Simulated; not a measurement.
Values are calculated unless marked as measured or tabulated.
Be2+, 2 electrons, occupied as [He] (the NIST ground configuration). Code: a radial shooting solver on a logarithmic mesh with Libxc functionals. Model: scalar-relativistic Kohn-Sham, SCAN, spin-polarised, spherical densities, finite nucleus; meta-GGA in the generalised Kohn-Sham scheme; Fermi nuclear charge, rms radius 2.519 fm.

Normalised radial functions P(r) = r R(r), r in bohr:

r	1s
0.01465	0.2040
0.01587	0.2200
0.0172	0.2370
0.01848	0.2534
0.02002	0.2728
0.02169	0.2936
0.0233	0.3134
0.02525	0.3369
0.02735	0.3619
0.02963	0.3885
0.03184	0.4138
0.03449	0.4436
0.03736	0.4750
0.04015	0.5049
0.04349	0.5397
0.04712	0.5762
0.05063	0.6107
0.05485	0.6505
0.05942	0.6920
0.06386	0.7307
0.06917	0.7751
0.07494	0.8207
0.08053	0.8627
0.08724	0.9101
0.0945	0.9581
0.1016	1.0015
0.11	1.0495
0.1192	1.0968
0.1281	1.1385
0.1387	1.1831
0.1503	1.2254
0.1628	1.2646
0.175	1.2968
0.1895	1.3282
0.2053	1.3544
0.2207	1.3728
0.239	1.3868
0.259	1.3934
0.2783	1.3923
0.3015	1.3828
0.3266	1.3642
0.3509	1.3394
0.3802	1.3028
0.4118	1.2567
0.4426	1.2073
0.4794	1.1443
0.5194	1.0735
0.5582	1.0039
0.6046	0.9215
0.655	0.8350
0.7039	0.7552
0.7625	0.6659
0.826	0.5779
0.8948	0.4928
0.9616	0.4203
1.042	0.3455
1.128	0.2779
1.213	0.2239
1.314	0.1720
1.423	0.1285
1.529	0.0965
1.657	0.0681

1s: eigenvalue -134.55 eV, 0 radial nodes, <r> = 0.415 bohr, 90 % of the charge inside 0.747 bohr.

Time and hardware: the run behind this took 0.06 s of wall time on one thread (processor not recorded).
